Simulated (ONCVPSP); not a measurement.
## Pseudopotential generation for Ho (Z = 67): ONCV, PBEsol, scalar-relativistic.

Input for ONCVPSP 4.0.1:

```
# ATOM AND REFERENCE CONFIGURATION
# atsym  z   nc   nv     iexc    psfile
  Ho 67.00   12    2  -116133      upf
#
#   n    l    f
    1    0    2.00
    2    0    2.00
    2    1    6.00
    3    0    2.00
    3    1    6.00
    3    2   10.00
    4    0    2.00
    4    1    6.00
    4    2   10.00
    4    3   10.00
    5    0    2.00
    5    1    6.00
    5    2    1.00
    6    0    2.00
#
# PSEUDOPOTENTIAL AND OPTIMIZATION
# lmax
    2
#
#   l,   rc,      ep,       ncon, nbas, qcut
    0    2.25    0.00    4    9    2.80
    1    2.30    0.33    4    9    3.90
    2    2.25    0.00    4    8    4.10
#
# LOCAL POTENTIAL
# lloc, lpopt,  rc(5),   dvloc0
    0    5    2.25    0.00
#
# VANDERBILT-KLEINMAN-BYLANDER PROJECTORs
# l, nproj, debl
    0    0    1.10
    1    2    3.10
    2    3    3.70
#
# MODEL CORE CHARGE
# icmod, fcfact, rcfact
    0    0.00    0.00
#
# LOG DERIVATIVE ANALYSIS
# epsh1, epsh2, depsh
   -2.00    5.00    0.02
#
# OUTPUT GRID
# rlmax, drl
    6.00    0.01
#
# TEST CONFIGURATIONS
# ncnf
    4
# nvcnf
#   n    l    f
    2
    5    2    1.00
    6    0    1.00
#
    2
    5    2    1.00
    6    0    0.00
#
    2
    5    2    1.00
    6    0    1.50
#
    2
    5    2    2.00
    6    0    0.00
#
```

Command:

```bash
oncvpsp.x < Ho.dat > Ho.out
```

The program printed (shortened: citation, most of the input echo, consistency checks and plot data are left out):

```
ONCVPSP  (Optimized Norm-Conservinng Vanderbilt PSeudopotential)
scalar-relativistic version 4.0.1

#   n    l    f        energy (Ha)
    1    0    2.00    -2.0390461E+03
    2    0    2.00    -3.4129236E+02
    2    1    6.00    -3.0240107E+02
    3    0    2.00    -7.6447249E+01
    3    1    6.00    -6.4565462E+01
    3    2   10.00    -4.9487109E+01
    4    0    2.00    -1.5309408E+01
    4    1    6.00    -1.1394362E+01
    4    2   10.00    -6.1074013E+00
    4    3   10.00    -3.4509441E-01
    5    0    2.00    -2.0004873E+00
    5    1    6.00    -1.0712120E+00
    5    2    1.00    -8.1630999E-02
    6    0    2.00    -1.6016531E-01

Reference configufation results
  iterations    32
  all-electron total energy (Ha)   -1.26120775D+04

Begin loop to  construct optimized pseudo wave functions
and semi-local pseudopoentials for all angular momenta

Calculating optimized projector #   1

 for l=   0

    Fraction of norm inside rc  0.090586
    Optimizing pswf for qcut=   2.80 a_B^-1,  ecut=   3.91 Ha

optimize: ERROR ps0norm > uunorm, code will stop
```

The run stopped because the continuity conditions at rc already need more norm inside rc than the all-electron wave has, so norm conservation cannot be met.

The run took about 0.53 s on one core of a shared server CPU.
